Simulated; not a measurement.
Results of a calculation; reference values are marked as such.
All-electron atom: Db2+ in [Rn] 5f14 6d2 7s1. Code: a radial shooting solver on a logarithmic mesh with Libxc functionals. Model: Dirac Kohn-Sham, PBE, spin-unpolarised, spherical densities, finite nucleus; open shells are shared between the two j in proportion to 2j + 1; Fermi nuclear charge, rms radius 5.96 fm (estimated from 0.836 A^(1/3) + 0.57 fm).

Radial electron density D(r) = 4 pi r^2 rho(r):

r (bohr),D(r) (e/bohr)
0.001219,60.69
0.001419,70.98
0.001665,83.02
0.001939,95.50
0.002275,109.5
0.002648,123.3
0.003108,137.7
0.003618,150.6
0.004246,162.6
0.004943,171.4
0.005801,177.3
0.006753,178.9
0.007925,176.3
0.009226,170.5
0.01083,162.6
0.0126,155.8
0.01467,152.6
0.01722,155.7
0.02004,165.8
0.02352,182.0
0.02738,198.0
0.03214,208.7
0.03741,207.9
0.0439,195.7
0.05111,180.4
0.05998,172.1
0.06982,179.1
0.08194,197.6
0.09539,210.0
0.1119,201.4
0.1303,174.1
0.1529,146.7
0.178,141.6
0.2089,154.7
0.2432,160.0
0.2854,138.7
0.3323,101.8
0.3868,72.05
0.4539,60.88
0.5285,61.03
0.6202,58.25
0.722,49.17
0.8472,37.37
0.9863,27.78
1.157,19.91
1.347,13.85
1.581,8.773
1.841,5.340
2.16,3.082
2.515,1.836
2.951,1.044
3.436,0.5581
4.032,0.2432
4.694,0.08835
5.508,0.02256
6.412,0.004387
7.525,0.0005187

D(r) has 5 maxima, at r = 0.00665, 0.0343, 0.0977, 0.236, 0.537 bohr, and minima at 0.0149, 0.0605, 0.170, 0.476 bohr, inside which lie 2.18, 10.70, 30.26, 63.81 electrons.

Timing: the run behind this took 0.18 s of wall time on one thread (processor not recorded).
